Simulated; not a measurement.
Reactions of `O=CO[SiH2][SiH2]O`.

Calculated with an electronic-structure code (gas phase, PBE0-D4/def2-TZVP geometries, no zero-point term in ΔE). CBS: MP2 limit from def2 TZ/QZ plus the TZ coupled-cluster correction, frozen cores. This one scheme is used for every species. Functionals use def2-TZVPP. One conformer a species, not always the lowest.

```json
{"reaction": "`O=CO[SiH2][SiH2]O` + NH₃ → `N[SiH2]OC=O` + silanol", "ωB97X-V (kcal/mol)": "-13.8", "HF/CBS(def2) (kcal/mol)": "-20.8", "ωB97M-V (kcal/mol)": "-15.1", "CCSD(T)/CBS(def2) (kcal/mol)": "-14.2"}
{"reaction": "`O=CO[SiH2][SiH2]O` + `C=N` → `C=N[SiH2][SiH2]O` + `O=CO`", "ωB97X-V (kcal/mol)": "13.5", "HF/CBS(def2) (kcal/mol)": "14.6", "ωB97M-V (kcal/mol)": "13.5", "CCSD(T)/CBS(def2) (kcal/mol)": "13.9"}
{"reaction": "`O=CO[SiH2][SiH2]O` + H₂ → `O=CO[SiH2][SiH3]` + H₂O", "ωB97X-V (kcal/mol)": "16.8", "HF/CBS(def2) (kcal/mol)": "15.3", "ωB97M-V (kcal/mol)": "17.2", "CCSD(T)/CBS(def2) (kcal/mol)": "16.4"}
{"reaction": "`O=CO[SiH2][SiH2]O` + H₂ → `O[SiH2][SiH3]` + `O=CO`", "ωB97X-V (kcal/mol)": "16.3", "HF/CBS(def2) (kcal/mol)": "13.2", "ωB97M-V (kcal/mol)": "16.9", "CCSD(T)/CBS(def2) (kcal/mol)": "17.3"}
{"reaction": "`O=CO[SiH2][SiH2]O` + SiH₄ → `O=CO[SiH2][SiH3]` + silanol", "ωB97X-V (kcal/mol)": "2.2", "HF/CBS(def2) (kcal/mol)": "0.9", "ωB97M-V (kcal/mol)": "2.2", "CCSD(T)/CBS(def2) (kcal/mol)": "1.7"}
```

Largest T1 diagnostic: 0.016, for `O=CO`.

Wall times of runs on species here (2 to 12 atoms): PBE0-D4/def2-TZVPP single point (12 runs), 0.05 to 3.6 s each on 2 to 4 threads, plus one NVIDIA H100 GPU for one of the runs; PBE0-D4/def2-TZVP vibrational analysis (10 runs), 0.15 s to 3 min each on 2 to 4 threads. They ran on various AMD EPYC, Arm Neoverse and Intel Xeon processors (where recorded). Some hosts and some GPUs were shared with other jobs. The program was a development build.
